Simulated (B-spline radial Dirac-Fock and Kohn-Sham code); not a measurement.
Scattering functions of No⁷⁹⁺

System: No⁷⁹⁺, configuration 1s2 2s2 2p6 3s2 3p6 3d5.

Input of the calculation (task.json; shells as n, l, electrons):

```json
{"items": [{
  "Z": 102,
  "q": 79,
  "cfg": [[1, 0, 2], [2, 0, 2], [2, 1, 6], [3, 0, 2], [3, 1, 6], [3, 2, 5]],
  "A": 259,
  "rrms": 5.8989,
  "do": ["scatter"],
  "s": [0.0, 0.05, 0.1, 0.15, 0.2, 0.25, 0.3, 0.35, 0.4, 0.45, 0.5, 0.6, 0.7, 0.8, 0.9, 1.0, 1.1, 1.2, 1.4, 1.6, 1.8, 2.0, 2.5, 3.0, 3.5, 4.0, 5.0, 6.0],
  "pz": [0, 0.1, 0.15, 0.22, 0.32, 0.46, 0.68, 1.0, 1.5, 2.1, 3.1, 4.6, 6.8, 9.9, 15.0, 21.0, 31.0, 46.0, 67.0, 99.0, 140.0],
  "hv_scatter": [2000, 5000, 8047.8, 10000, 17479.3, 20000, 30000, 500000]
}]}
```

Run with: `python xray_run.py task.json out`

Method: relativistic Hartree-Fock (Dirac-Fock) wave functions, averaged over the configuration. Computed with an atomic code on a B-spline grid. f₀ is the Fourier transform of the spherical electron density, S the Waller-Hartree incoherent function, and s = sin θ/λ. The electron scattering factor follows from the Mott-Bethe formula f_e = 0.023934 Å⁻¹·(Z − f₀)/s².

```csv
s (Å⁻¹),f₀,S,f_e (Å)
0,23.000,0.000,–
0.05,22.996,0.004,756.357
0.1,22.982,0.017,189.121
0.15,22.960,0.038,84.077
0.2,22.929,0.067,47.312
0.25,22.890,0.105,30.295
0.3,22.842,0.150,21.051
0.35,22.785,0.204,15.477
0.4,22.720,0.266,11.859
0.45,22.646,0.335,9.379
0.5,22.564,0.412,7.605
0.6,22.376,0.589,5.294
0.7,22.157,0.793,3.900
0.8,21.908,1.024,2.995
0.9,21.630,1.280,2.375
1,21.326,1.557,1.931
1.1,20.997,1.855,1.602
1.2,20.646,2.171,1.352
1.4,19.883,2.848,1.003
1.6,19.054,3.569,0.775
1.8,18.178,4.317,0.619
2,17.271,5.077,0.507
2.5,14.977,6.949,0.333
3,12.813,8.680,0.237
3.5,10.924,10.212,0.178
4,9.374,11.539,0.139
5,7.245,13.658,0.091
6,6.045,15.242,0.064
```

f₀ starts at the number of electrons, 23, and has fallen to half at s ≈ 3.35 Å⁻¹. The sum of ⟨r²⟩ over the electrons is 0.2399 bohr². For an ion f_e diverges as s goes to zero, because of the net charge.
